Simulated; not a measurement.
The plutonium ion Pu26+, configuration [Xe] 4f13.75 6s0.25 (fractional occupations, a model configuration).

All-electron calculation, Dirac Kohn-Sham, BLYP, spin-unpolarised, spherical densities, finite nucleus; open shells fill j = l - 1/2 first; Fermi nuclear charge, rms radius 5.8948 fm. Program: a radial shooting solver on a logarithmic mesh with Libxc functionals.

Energy parts (eV):
| part | energy |
|---|---|
| total | -800067.69 |
| kinetic | 991594.86 |
| electron-nucleus | -2028286.67 |
| Hartree | 249480.68 |
| exchange-correlation | -12856.56 |

Orbitals (lengths in bohr, moments of r in powers of bohr; r(90%) holds 90 % of the orbital's charge):
| orbital | occ. | eigenvalue (eV) | <1/r> | <r^4> | <r> | r(90%) | small-component weight |
|---|---|---|---|---|---|---|---|
| 1s1/2 | 2 | -122569.9 | 127.3 | 1.750e-07 | 0.01323 | 0.0246 | 1.34e-01 |
| 2s1/2 | 2 | -23640.41 | 32.35 | 0.00002346 | 0.05469 | 0.0867 | 3.17e-02 |
| 2p1/2 | 2 | -22865.53 | 32.35 | 0.00001329 | 0.04412 | 0.0749 | 3.19e-02 |
| 2p3/2 | 4 | -18602.88 | 23.37 | 0.00002602 | 0.05462 | 0.0888 | 2.67e-02 |
| 3s1/2 | 2 | -6510.008 | 11.76 | 0.0008303 | 0.1424 | 0.210 | 1.09e-02 |
| 3p1/2 | 2 | -6151.685 | 11.68 | 0.0006994 | 0.1335 | 0.202 | 1.09e-02 |
| 3p3/2 | 4 | -5161.863 | 9.300 | 0.001139 | 0.1523 | 0.228 | 9.39e-03 |
| 3d3/2 | 4 | -4589.495 | 9.204 | 0.0007153 | 0.1311 | 0.204 | 9.28e-03 |
| 3d5/2 | 6 | -4390.715 | 8.735 | 0.0008215 | 0.1366 | 0.211 | 8.91e-03 |
| 4s1/2 | 2 | -2160.602 | 5.074 | 0.01631 | 0.3075 | 0.440 | 4.05e-03 |
| 4p1/2 | 2 | -1996.614 | 4.971 | 0.01640 | 0.3050 | 0.442 | 3.95e-03 |
| 4p3/2 | 4 | -1731.801 | 4.156 | 0.02520 | 0.3409 | 0.492 | 3.38e-03 |
| 4d3/2 | 4 | -1469.312 | 3.987 | 0.02558 | 0.3355 | 0.496 | 3.17e-03 |
| 4d5/2 | 6 | -1420.371 | 3.824 | 0.02869 | 0.3460 | 0.510 | 3.04e-03 |
| 4f5/2 | 6 | -1075.648 | 3.584 | 0.02723 | 0.3295 | 0.506 | 2.71e-03 |
| 4f7/2 | 7.75 | -1062.352 | 3.524 | 0.02870 | 0.3344 | 0.513 | 2.66e-03 |
| 5s1/2 | 2 | -943.3040 | 2.413 | 0.2267 | 0.6051 | 0.845 | 1.52e-03 |
| 5p1/2 | 2 | -874.2908 | 2.328 | 0.2522 | 0.6189 | 0.870 | 1.44e-03 |
| 5p3/2 | 4 | -796.4783 | 2.049 | 0.3554 | 0.6759 | 0.947 | 1.28e-03 |
| 5d3/2 | 0 | -688.8181 | 1.910 | 0.4440 | 0.7090 | 1.00 | 1.15e-03 |
| 5d5/2 | 0 | -674.8083 | 1.857 | 0.4827 | 0.7245 | 1.03 | 1.12e-03 |
| 5f5/2 | 0 | -544.2351 | 1.657 | 0.6885 | 0.7814 | 1.13 | 9.22e-04 |
| 5f7/2 | 0 | -540.7235 | 1.640 | 0.7101 | 0.7877 | 1.14 | 9.12e-04 |
| 6s1/2 | 0.25 | -531.5660 | 1.383 | 1.879 | 1.036 | 1.43 | 7.43e-04 |
| 6p1/2 | 0 | -499.6162 | 1.336 | 2.147 | 1.068 | 1.48 | 7.10e-04 |
| 6p3/2 | 0 | -467.1679 | 1.214 | 2.807 | 1.144 | 1.58 | 6.50e-04 |
| 7s1/2 | 0 | -345.7176 | 0.9124 | 9.808 | 1.572 | 2.14 | 4.53e-04 |

The highest occupied level is 6s1/2 at -531.57 eV. The configuration is held as typed, so some empty levels lie below it. The electron density at the nucleus is 7.249e+06 e/bohr^3.

The run behind this took 0.17 s (wall time) on one thread (processor not recorded).
